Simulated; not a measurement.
Values are calculated unless marked as measured or tabulated.
U IV, configuration [Rn] 5f1 7p2 (not the ground configuration).

Code: a radial shooting solver on a logarithmic mesh with Libxc functionals. Model: non-relativistic Kohn-Sham, PBE, spin-polarised, spherical densities, point nucleus; open shells are filled with parallel spins first (spin-orbit coupling, left out, can overturn this in heavy ions); relativity is left out, which matters for an element this heavy.

Energy parts (hartree):
| part | energy |
|---|---|
| total | -25665.5654 |
| kinetic | 25660.4905 |
| electron-nucleus | -60748.8711 |
| Hartree | 9856.2733 |
| exchange-correlation | -433.4581 |

Orbitals (lengths in bohr, moments of r in powers of bohr; r(90%) holds 90 % of the orbital's charge):
orbital  occ.  eigenvalue (hartree)  r(90%)
1s up       1             -3693.086  0.0292
1s down     1             -3693.086  0.0292
2s up       1             -641.6291   0.105
2s down     1             -641.6285   0.105
2p up       3             -620.7907  0.0935
2p down     3             -620.7900  0.0935
3s up       1             -162.7653   0.249
3s down     1             -162.7592   0.249
3p up       3             -152.5814   0.241
3p down     3             -152.5757   0.241
3d up       5             -133.5587   0.217
3d down     5             -133.5545   0.217
4s up       1             -42.14062   0.520
4s down     1             -42.13782   0.520
4p up       3             -37.44507   0.525
4p down     3             -37.44206   0.525
4d up       5             -28.69484   0.533
4d down     5             -28.69129   0.533
4f up       7             -16.58562   0.538
4f down     7             -16.58036   0.538
5s up       1             -10.36630    1.06
5s down     1             -10.34323    1.06
5p up       3              -8.54781    1.11
5p down     3              -8.52325    1.11
5d up       5              -5.36762    1.26
5d down     5              -5.33989    1.26
5f up       1              -1.75334    1.81
5f down     0              -1.72290    1.81
6s up       1              -2.57393    2.24
6s down     1              -2.54894    2.25
6p up       3              -2.01412    2.47
6p down     3              -1.99188    2.47
7p up       2              -0.74390    5.19

The highest occupied level is 7p up at -20.243 eV. The configuration is held as typed, so some empty levels lie below it. Virial ratio -V/T = 2.00020. The density falls to 0.001 e/bohr^3 at r = 5.03 bohr. Summed over all electrons, <r^2> = 77.89 bohr^2, which gives a Langevin (diamagnetic) susceptibility term of -61.7 x 10^-6 cm^3/mol. Spin moment in Bohr magnetons: 3. The spin density at the nucleus is -0.1492 e/bohr^3 (1s -0.0504, 2s -0.0460, 3s -0.1488, 4s 0.0617, 5s -0.8347, 6s 0.8688).

The run behind this took 0.24 s of wall time on one thread (processor not recorded).
